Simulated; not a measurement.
Series AlH2X: r2SCAN-D4/def2-TZVP single points on relaxed structures, gas phase. Binding counts from free atoms in the multiplicity of their measured ground term, without zero-point energy. A dash marks a value that wasn't run or was left out as unsound. The structures are stationary points that may keep the symmetry of their start. Remarks come from the PBE and PBE0 runs and from stability tests at other levels; not every state was tested. HOMO above LUMO (over both spins in singlets and doublets, within one spin in higher multiplets; at PBE or PBE0), or a gap under 0.15 eV within one spin, warns that the state may not be the lowest or that an electron is smeared out.

| species | atoms | state | geometry | HOMO (eV) | LUMO (eV) | gap (eV) | vertical IE (eV) | vertical triplet (eV) | binding per atom (eV) | point group (within 0.1 Å) | remarks |
| --- | --- | --- | --- | --- | --- | --- | --- | --- | --- | --- | --- |
| AlH2(SMe) (CH5AlS) | 8 | singlet | r2SCAN-D4/def2-TZVP | -6.33 | -1.69 | 4.64 | 9.37 | 4.31 | 3.27 | – | gap within one spin near zero at PBE or PBE0 (+1 doublet), gap within one spin near zero at PBE or PBE0 (triplet) |
| AlH2(vinyl) (C2H5Al) | 8 | singlet | PBE0-D4/def2-TZVP | -7.07 | -2.22 | 4.85 | 10.06 | 3.74 | 3.61 | Cs | gap within one spin near zero at PBE or PBE0 (+1 doublet), HOMO above LUMO (+1 doublet) |
| AlH2(CH2SiH3) (CH7AlSi) | 10 | singlet | r2SCAN-D4/def2-TZVP | -7.15 | -1.91 | 5.23 | 9.90 | – | 3.17 | – | gap within one spin near zero at PBE or PBE0 (+1 doublet), HOMO above LUMO (+1 doublet), gap within one spin near zero at PBE or PBE0 (triplet), HOMO above LUMO (triplet) |
| AlH2(NMe2) (C2H8AlN) | 12 | singlet | PBE0-D4/def2-SVP | -5.46 | -1.20 | 4.26 | 8.33 | 3.87 | 3.58 | C2v | gap within one spin near zero at PBE or PBE0 (triplet) |
| AlH2(iPr) (C3H9Al) | 13 | singlet | r2SCAN-D4/def2-SVP | -6.21 | -1.80 | 4.41 | 9.02 | 3.90 | 3.67 | – | gap within one spin near zero at PBE or PBE0 (triplet) |
| AlH2(nPr) (C3H9Al) | 13 | singlet | r2SCAN-D4/def2-SVP | -6.56 | -1.78 | 4.78 | 9.38 | 4.22 | 3.68 | – | gap within one spin near zero at PBE or PBE0 (+1 doublet), gap within one spin near zero at PBE or PBE0 (triplet), HOMO above LUMO (triplet) |

(1) Estimate the rows for AlH2Et (C2H7Al) (singlet, PBE0-D4/def2-TZVP geometry); AlH2(OEt) (C2H7AlO) (singlet, PBE-D4/def2-SVP geometry); AlH2(OiPr) (C3H9AlO) (singlet, r2SCAN-D4/def2-SVP geometry).

(1) 
| species | atoms | state | geometry | HOMO (eV) | LUMO (eV) | gap (eV) | vertical IE (eV) | vertical triplet (eV) | binding per atom (eV) | point group (within 0.1 Å) | remarks |
| --- | --- | --- | --- | --- | --- | --- | --- | --- | --- | --- | --- |
| AlH2Et (C2H7Al) | 10 | singlet | PBE0-D4/def2-TZVP | -6.52 | -1.77 | 4.75 | 9.50 | 4.21 | 3.50 | – | gap within one spin near zero at PBE or PBE0 (+1 doublet), gap within one spin near zero at PBE or PBE0 (triplet), HOMO above LUMO (triplet) |
| AlH2(OEt) (C2H7AlO) | 11 | singlet | PBE-D4/def2-SVP | -6.43 | -1.31 | 5.12 | 9.32 | 4.55 | 3.71 | – | – |
| AlH2(OiPr) (C3H9AlO) | 14 | singlet | r2SCAN-D4/def2-SVP | -6.64 | -1.35 | 5.29 | – | 4.72 | 3.85 | Cs | – |

The gap (eV) runs from 4.26 (AlH2(NMe2)) to 5.29 (AlH2(OiPr)). The vertical IE (eV) runs from 8.33 (AlH2(NMe2)) to 10.06 (AlH2(vinyl)). The vertical triplet (eV) runs from 3.74 (AlH2(vinyl)) to 4.72 (AlH2(OiPr)).

Wall-clock times, where recorded: PBE0-D4/def2-TZVP single point (9 runs, 8 to 14 atoms), 0.9 to 3.5 s each on 2 to 4 threads; r2SCAN-D4/def2-TZVP single point (25 runs, 8 to 14 atoms), 1.3 to 11 s each on 2 to 4 threads; PBE-D4/def2-SVP relaxation (11 atoms), 6 s on 2 threads; r2SCAN-D4/def2-SVP relaxation (3 runs, 13 to 14 atoms), 7 to 43 s each on 2 to 4 threads; PBE0-D4/def2-TZVP relaxation (2 runs, 8 to 10 atoms), 3.4 to 15 s each on 4 threads; r2SCAN-D4/def2-TZVP relaxation (2 runs, 8 to 10 atoms), 7.5 to 23 s each on 4 threads; PBE0-D4/def2-SVP relaxation (12 atoms), 21 s on 4 threads. They ran on various AMD EPYC, Arm Neoverse and Intel Xeon processors. Launch command of the longest: `dft run in.yaml --threads 2 --pin off --events-out ev --progress --plain --max-ram 22528MiB --backend cpu`. Each time covers all that its run computed. The hosts were shared, and the program was a development build.
